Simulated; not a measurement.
Reactions of BFH$_{5}$NSi (`N[SiH2]BF`).

Computed with an electronic-structure code on PBE0-D4/def2-TZVP structures; ΔE is electronic, products minus reactants. CCSD(T)/CBS is the MP2 limit (def2-TZVPP, def2-QZVPP) plus CCSD(T) − MP2 in def2-TZVPP, frozen cores. This one scheme is used for every species. Double bonds are as drawn, so ΔE can hold a change between cis and trans. DFT in def2-TZVPP. For Ga, Ge outer-core shells are correlated without core-valence functions, which leaves a few kJ/mol of doubt a bond. Scalar relativity is left out up to krypton. One conformer a species, not always the lowest.

| reaction | B2PLYP (kJ/mol) | PBE-D4 (kJ/mol) | ωB97X-V (kJ/mol) | CCSD(T)/CBS(def2) (kJ/mol) |
| --- | --- | --- | --- | --- |
| `N[SiH2]BF` + `O[SiH2][SiH3]` → `FBO[SiH2][SiH3]` + `N[SiH3]` | -191 | -173 | -186 | -187 |
| `N[SiH2]BF` + `CB(O)[SiH3]` → `FB[SiH2][SiH3]` + `CB(N)O` | -102 | -108 | -100 | -101 |
| `N[SiH2]BF` + `N[SiH](O)S` → `N[SiH2]S[SiH](N)O` + `BF` | -118 | -119 | -117 | -123 |
| `N[SiH2]BF` + `[NH2][GeH2][CH2]O` → `OCBF` + `N[SiH2][GeH2][NH2]` | -60 | -60 | -58 | -58 |
| `N[SiH2]BF` + `C#[C][AlH][NH2]` → `[NH2][AlH][BH]F` + `C#C[SiH2]N` | 33 | 30 | 33 | 32 |
| `N[SiH2]BF` + `O=C/C=C\O` → `N[SiH2]C=O` + `O/C=C/BF` | -22 | -4 | -19 | -26 |
| `N[SiH2]BF` + `C[S][GaH][Cl]` → `C[SiH](N)BF` + `[SH][GaH][Cl]` | -56 | -52 | -55 | -56 |
| `N[SiH2]BF` + `[SiH3][SiH2]BCl` → `FB[SiH2]Cl` + `NB[SiH2][SiH3]` | -105 | -107 | -104 | -102 |

Largest T1 diagnostic: 0.018, for `O=C/C=C\O`.

Wall-clock times of runs on species here (4 to 14 atoms): PBE-D4/def2-TZVPP single point (25 runs), 0.4 to 39 s each on 2 to 4 threads, plus one NVIDIA H100 GPU for one of the runs; PBE0-D4/def2-TZVP vibrational analysis (18 runs), 2.1 s to 3.2 min each on 2 to 4 threads. They ran on various AMD EPYC, Arm Neoverse and Intel Xeon processors (where recorded). Some hosts and some GPUs were shared, and the program was a development build.
